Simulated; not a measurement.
```yaml
crystal:
  periodic: [false, false, false]
  atoms:
    - {symbol: C, position_ang: [-0.385235, 1.471863, -0.936899]}
    - {symbol: Al, position_ang: [0.495003, -0.106248, -0.202252]}
    - {symbol: C, position_ang: [0.311062, -1.289193, 1.265880]}
    - {symbol: Zn, position_ang: [0.234669, -2.534791, -0.567442]}
    - {symbol: H, position_ang: [0.268803, 2.036330, -1.605476]}
    - {symbol: H, position_ang: [-0.707249, 2.138397, -0.130062]}
    - {symbol: H, position_ang: [-1.269682, 1.176308, -1.510115]}
    - {symbol: H, position_ang: [1.203581, -1.899452, 1.471754]}
    - {symbol: H, position_ang: [-0.150942, -0.993224, 2.214600]}
basis:
  gaussian: {orbitals: def2-SVPD, fitting: {mean_field: cc-pVTZ-jkfit}}
total_charge: 1
magnetization: {spin_polarized: true, initial_magnetization: 1}
hamiltonian: {xc: {name: B97}, pseudopotentials: {relativity: none}}
scf: {lower_state_search: off}
output: {forces: true}
```

```sh
$ dft run in.yaml --threads 4 --pin off --events-out ev --progress --plain --max-ram 10444MiB
```

(1) How does the program answer? (An estimate is asked.)

## Answers

(1) The calculation gave: The input was rejected before any iteration.
```
Functional definition: B97
Error: <dir> the basis set cc-pVTZ-JKFIT has no functions for Zn
```
